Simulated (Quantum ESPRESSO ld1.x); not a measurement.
Results of a calculation; reference values are marked as such.
Ionisation ladder of astatine, from At I to At VIII. Each ion is in the ground configuration listed by NIST, and IE = E(next ion) - E(this ion). Code: ld1.x of Quantum ESPRESSO 7.5. Model: Dirac Kohn-Sham, LDA (Slater exchange, VWN5 correlation), spin-unpolarised, spherical densities, point nucleus; open shells fill j = l - 1/2 first.

species,configuration,E (hartree),"IE, Delta-SCF (eV)",<r> HOMO (bohr),"IE, NIST (eV)",kind,error (eV)
At I,[Hg] 6p5,-22915.66,9.649,2.76,9.318,exp.,+0.332
At II,[Hg] 6p4,-22915.30,17.654,2.57,17.88,semi-emp.,-0.226
At III,[Hg] 6p3,-22914.65,26.374,2.44,26.58,semi-emp.,-0.206
At IV,[Hg] 6p2,-22913.68,40.339,2.11,39.650,semi-emp.,+0.689
At V,[Hg] 6p1,-22912.20,51.048,2.03,50.390,semi-emp.,+0.658
At VI,[Hg],-22910.33,75.663,1.77,72,theory,+3.663
At VII,[Xe] 4f14 5d10 6s1,-22907.55,88.315,1.73,85,theory,+3.215
At VIII,[Xe] 4f14 5d10,-22904.30,131.37,1.10,130,theory,+1.3

Reference values: NIST Atomic Spectra Database (exp. = measured, semi-emp. = semi-empirical, theory = theoretical value adopted there). Errors are taken from the NIST values before rounding. The ionisation energy per charge of the ion left behind rises most, in proportion, at At VIII ([Xe] 4f14 5d10), from 12.616 to 16.421 eV. Against the entries that are not theoretical the mean signed error is +0.9 % and the largest +3.6 %. Spin polarisation and multiplet splitting are left out, so open shells lie too high by an amount that depends on their filling.

Beside tabulated values, note that spin-unpolarised runs miss the spin-polarisation part of the exchange energy of open shells.

Timing: 9 timed runs behind this took 1.1 to 2 s of wall time each (median 1.6 s), on one thread (processor not recorded).
